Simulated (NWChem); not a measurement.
System: AlNH$_{4}$Cl$_{2}$; SMILES of its parts N.[Cl][AlH][Cl]

Parts of the log:

```
             Northwest Computational Chemistry Package (NWChem) 7.3.0
             --------------------------------------------------------

 CS  symmetry detected

                             Geometry "geometry" -> ""
                             -------------------------

 Output coordinates in angstroms (scale by  1.889725989 to convert to a.u.)

  No.       Tag          Charge          X              Y              Z
 ---- ---------------- ---------- -------------- -------------- --------------
    1 Al                  13.0000    -0.04782674     0.54645808     0.00000000
    2 H                    1.0000    -0.44804896     2.02579114     0.00000000
    3 Cl                  17.0000     0.65053085    -0.17928056     1.78249728
    4 Cl                  17.0000     0.65053085    -0.17928056    -1.78249728
    5 N                    7.0000    -2.00466576    -0.26321344     0.00000000
    6 H                    1.0000    -2.51369595     0.04532577     0.82423279
    7 H                    1.0000    -2.51369595     0.04532577    -0.82423279
    8 H                    1.0000    -1.98820022    -1.28236454     0.00000000

 Effective nuclear repulsion energy (a.u.)     266.3031948186

      Symmetry information
      --------------------

 Group name             Cs
 Group number              2
 Group order               2
 No. of unique centers     6

                                Z-matrix (autoz)
                                --------

 Units are Angstrom for bonds and degrees for angles

[...]

      ----------------------
      Optimization converged
      ----------------------

  Step       Energy      Delta E   Gmax     Grms     Xrms     Xmax
  ---- ---------------- -------- -------- -------- -------- --------
@    9   -1220.16017564  2.7D-09  0.00003  0.00001  0.00008  0.00022
                                     ok       ok       ok       ok

                                Z-matrix (autoz)
                                --------

 Units are Angstrom for bonds and degrees for angles

[...]

 Rotational Constants
 --------------------
 A=   0.138864 cm-1  (  0.199790 K)
 B=   0.066504 cm-1  (  0.095683 K)
 C=   0.050748 cm-1  (  0.073013 K)

 Temperature                      =   298.15K
 frequency scaling parameter      =   1.0000

 Zero-Point correction to Energy  =   31.154 kcal/mol  (  0.049647 au)
 Thermal correction to Energy     =   35.472 kcal/mol  (  0.056529 au)
 Thermal correction to Enthalpy   =   36.064 kcal/mol  (  0.057472 au)

 Total Entropy                    =   84.105 cal/mol-K
   - Translational                =   40.115 cal/mol-K (mol. weight = 114.9536)
   - Rotational                   =   27.622 cal/mol-K (symmetry #  =        1)
   - Vibrational                  =   16.368 cal/mol-K

 Cv (constant volume heat capacity) =   21.453 cal/mol-K
   - Translational                  =    2.979 cal/mol-K
   - Rotational                     =    2.979 cal/mol-K
   - Vibrational                    =   15.494 cal/mol-K

[normal modes left out]

 ----------------------------------------------------------------------------
 Normal Eigenvalue ||           Projected Infra Red Intensities
  Mode   [cm**-1]  || [atomic units] [(debye/angs)**2] [(KM/mol)] [arbitrary]
 ------ ---------- || -------------- ----------------- ---------- -----------
    1        0.000 ||    0.001903           0.044         1.855       0.329
    2        0.000 ||    0.001396           0.032         1.361       0.241
    3        0.000 ||    0.001603           0.037         1.563       0.277
    4        0.000 ||    0.000330           0.008         0.322       0.057
    5        0.000 ||    0.003735           0.086         3.641       0.645
    6        0.000 ||    0.012599           0.291        12.283       2.176
    7       57.785 ||    0.000029           0.001         0.028       0.005
    8      131.092 ||    0.005844           0.135         5.697       1.009
    9      139.405 ||    0.011086           0.256        10.807       1.914
   10      181.125 ||    0.007021           0.162         6.844       1.212
   11      428.105 ||    0.016196           0.374        15.789       2.797
   12      452.891 ||    0.023548           0.543        22.956       4.066
   13      513.612 ||    0.075279           1.737        73.386      13.000
   14      556.311 ||    0.139599           3.221       136.088      24.107
   15      613.298 ||    0.055967           1.291        54.559       9.665
   16      740.933 ||    0.296454           6.839       288.998      51.194
   17      748.763 ||    0.136058           3.139       132.636      23.496
   18     1337.102 ||    0.221537           5.111       215.965      38.257
   19     1687.924 ||    0.035390           0.816        34.500       6.111
   20     1693.058 ||    0.032004           0.738        31.199       5.527
   21     1971.492 ||    0.201786           4.655       196.711      34.846
   22     3438.701 ||    0.022487           0.519        21.921       3.883
   23     3553.618 ||    0.048340           1.115        47.124       8.348
   24     3557.788 ||    0.039598           0.914        38.602       6.838
 ----------------------------------------------------------------------------
```

Level: B3LYP/6-31G* (spherical d). 

### Question
Write an input that gives this output.

### Answer
One answer among several that fit: the input that was run:
```
start job
memory heap 200 mb stack 900 mb global 1100 mb
geometry units angstroms
  Al     0.566130    -0.045335     0.005674
  H      2.088896    -0.217343    -0.008507
  Cl    -0.349540    -0.431131     1.795777
  Cl    -0.174542     1.368289    -1.276787
  N      0.084321    -1.812765    -1.056794
  H      0.430231    -2.628758    -0.558675
  H      0.511150    -1.796700    -1.979439
  H     -0.922883    -1.916361    -1.174048
end
basis spherical
  * library 6-31g*
end
dft
  xc b3lyp
  iterations 150
end
driver
  maxiter 120
end
task dft optimize
task dft freq
```
